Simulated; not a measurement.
Reactions of C2H8BNSn, SMILES `BC(N)=[CH][SnH3]`.

Calculated with an electronic-structure code (gas phase, PBE0-D4/def2-TZVP geometries, no zero-point term in ΔE). CCSD(T)/CBS adds triple-zeta CCSD(T) − MP2 to the extrapolated MP2 energy (def2 sets, frozen cores). Double bonds are as drawn, so ΔE can hold a change between cis and trans. Functionals use def2-TZVPP. B3LYP here is the variant with VWN-RPA as its local correlation; programs differ in this. Elements past krypton have def2 core potentials. For Ge, Se, Sn outer-core shells are correlated without core-valence functions, which leaves a few kJ/mol of doubt a bond. Scalar relativity is left out up to krypton. Each species was taken in one conformer, which may not be the lowest.

```json
{"reaction": "`B/C(N)=[CH]/[SnH3]` + `C[SiH](N)O` → `B[Si](C)(N)O` + `N/C=[CH]/[SnH3]`", "PBE-D4 (kcal/mol)": "12.1", "MP2/CBS(def2) (kcal/mol)": "14.5", "ωB97M-V (kcal/mol)": "12.7", "B3LYP-D4 (kcal/mol)": "12.8", "CCSD(T)/CBS(def2) (kcal/mol)": "13.1"}
{"reaction": "`B/C(N)=[CH]/[SnH3]` + H₂Se → `B[SeH]` + `N/C=[CH]/[SnH3]`", "PBE-D4 (kcal/mol)": "-16.8", "MP2/CBS(def2) (kcal/mol)": "-17.3", "ωB97M-V (kcal/mol)": "-16.6", "B3LYP-D4 (kcal/mol)": "-15.8", "CCSD(T)/CBS(def2) (kcal/mol)": "-16.8"}
{"reaction": "`B/C(N)=[CH]/[SnH3]` + `O[SiH2][GeH3]` → `BO[SiH2][GeH3]` + `N/C=[CH]/[SnH3]`", "PBE-D4 (kcal/mol)": "-26.4", "MP2/CBS(def2) (kcal/mol)": "-27.6", "ωB97M-V (kcal/mol)": "-29.2", "B3LYP-D4 (kcal/mol)": "-28.7", "CCSD(T)/CBS(def2) (kcal/mol)": "-27.8"}
{"reaction": "`B/C(N)=[CH]/[SnH3]` + `CC(C)N` → `BNC(C)C` + `N/C=[CH]/[SnH3]`", "PBE-D4 (kcal/mol)": "-31.7", "MP2/CBS(def2) (kcal/mol)": "-31.6", "ωB97M-V (kcal/mol)": "-32.9", "B3LYP-D4 (kcal/mol)": "-32.4", "CCSD(T)/CBS(def2) (kcal/mol)": "-31.4"}
{"reaction": "`B/C(N)=[CH]/[SnH3]` + `CN[SiH2][SiH3]` → `BN(C)[SiH2][SiH3]` + `N/C=[CH]/[SnH3]`", "PBE-D4 (kcal/mol)": "-29.9", "MP2/CBS(def2) (kcal/mol)": "-31.3", "ωB97M-V (kcal/mol)": "-32.0", "B3LYP-D4 (kcal/mol)": "-30.5", "CCSD(T)/CBS(def2) (kcal/mol)": "-30.9"}
{"reaction": "`B/C(N)=[CH]/[SnH3]` + `O[SiH](S)Cl` → `BO[SiH](S)Cl` + `N/C=[CH]/[SnH3]`", "PBE-D4 (kcal/mol)": "-23.5", "MP2/CBS(def2) (kcal/mol)": "-25.2", "ωB97M-V (kcal/mol)": "-26.7", "B3LYP-D4 (kcal/mol)": "-26.5", "CCSD(T)/CBS(def2) (kcal/mol)": "-25.4"}
```

Largest T1 diagnostic: 0.014, for `B/C(N)=[CH]/[SnH3]`.

Wall times of runs on species here (3 to 15 atoms): PBE-D4/def2-TZVPP single point (14 runs), 0.8 to 12 s each on 2 to 4 threads, plus one NVIDIA H100 GPU for one of the runs; B3LYP-D4/def2-TZVPP single point (14 runs), 0.81 to 13 s each on 2 to 4 threads, plus one NVIDIA H100 GPU for one of the runs; PBE0-D4/def2-TZVP relaxation (14 runs), 3.7 s to 2.7 min each on 2 to 4 threads, plus one NVIDIA H100 GPU for one of the runs; PBE0-D4/def2-TZVP vibrational analysis (10 runs), 4.5 s to 4.5 min each on 2 to 4 threads. They ran on various AMD EPYC and Arm Neoverse processors (where recorded). Some hosts and some GPUs were shared, and the program was a development build.
